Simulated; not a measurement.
Values are calculated unless marked as measured or tabulated.
The nuclear charge of the berkelium ion Bk+ is varied continuously with 96 electrons held in [Rn] 5f9 7s1. Code: a radial shooting solver on a logarithmic mesh with Libxc functionals. Model: Dirac Kohn-Sham, PBE, spin-unpolarised, spherical densities, finite nucleus; open shells fill j = l - 1/2 first; Fermi nuclear charge, rms radius 5.82 fm (estimated from 0.836 A^(1/3) + 0.57 fm). By the Hellmann-Feynman theorem dE/dZ = E(electron-nucleus)/Z, the electronic potential at the nucleus (averaged over a nucleus of fixed radius).

\begin{tabular}{lrrrrr}
Z & E (hartree) & E(electron-nucleus)/Z (hartree) & HOMO & e(HOMO) (eV) & <r> HOMO (bohr) \\ \hline
96.25 & -31552.7981 & -855.355 & 5f7/2 & -1.010 & 1.459 \\
96.5 & -31767.1521 & -859.477 & 5f7/2 & -3.387 & 1.371 \\
96.75 & -31982.5374 & -863.607 & 5f7/2 & -6.117 & 1.316 \\
97 & -32198.9566 & -867.748 & 5f7/2 & -9.103 & 1.273 \\
97.25 & -32416.4127 & -871.903 & 7s1/2 & -11.054 & 3.509 \\
97.5 & -32634.9093 & -876.073 & 7s1/2 & -12.977 & 3.394 \\
97.75 & -32854.4503 & -880.258 & 7s1/2 & -14.986 & 3.290 \\
98 & -33075.0396 & -884.459 & 7s1/2 & -17.076 & 3.196 \\
\end{tabular}

The central difference of E at Z = 97 is -867.751 hartree, to compare with the third column; the second derivative is -16.6 hartree. No converged solution with all levels bound was reached at Z = 96.

Cost: 9 timed runs behind this (1 unconverged or failed) lasted 0.27 to 3.7 s of wall time each (median 0.3 s), on one thread (processor not recorded).
